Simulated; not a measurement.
The numbers below are computed, except where a source is named.
Species: the tantalum ion Ta49+. Configuration: [Ar] 3d6. Level of theory: scalar-relativistic Kohn-Sham, PBE, spin-polarised, spherical densities, point nucleus; open shells are filled with parallel spins first (spin-orbit coupling, left out, can overturn this in heavy ions) (a radial shooting solver on a logarithmic mesh with Libxc functionals).

Normalised radial functions P(r) = r R(r), r in bohr:

```
   r/bohr * 3p up, o 4s down (the largest magnitude, 2.45, reaches the edge; | marks zero, & curves that meet)
 0.001106                             * o
 0.001406                             *  o
 0.001773                             *  o
 0.002254                             *   o
 0.002842                             |*  o
 0.003613                             |*   o
 0.004557                             |*   o
 0.005793                             | *   o
 0.007364                             |  *  o
 0.009287                             |   * o
  0.01181                             |    &
  0.01489                             |   o  *
  0.01893                             | o       *
  0.02387                            o|            *
  0.03035                        o    |              *
  0.03827                     o       |                *
  0.04865                   o         |               *
  0.06185                    o        |           *
  0.07799                         o   |   *
  0.09915                      *      |   o
    0.125          *                  |          o
    0.159  *                          |             o
   0.2005  *                          |      o
   0.2548        *             o      |
   0.3214          o      *           |
   0.4086        o                *   |
   0.5194               o            *|
    0.655                       o     *
   0.8327                            o*
     1.05                             &
```

3p up: eigenvalue -4831.6 eV, 1 radial node at r = 0.0852 bohr, <r> = 0.195 bohr, 90 % of the charge inside 0.289 bohr. 4s down (empty): eigenvalue -2654.4 eV, 3 radial nodes at r = 0.0222, 0.0881, 0.228 bohr, <r> = 0.381 bohr, 90 % of the charge inside 0.537 bohr.

Timing: the run behind this took 0.16 s on one thread (processor not recorded).
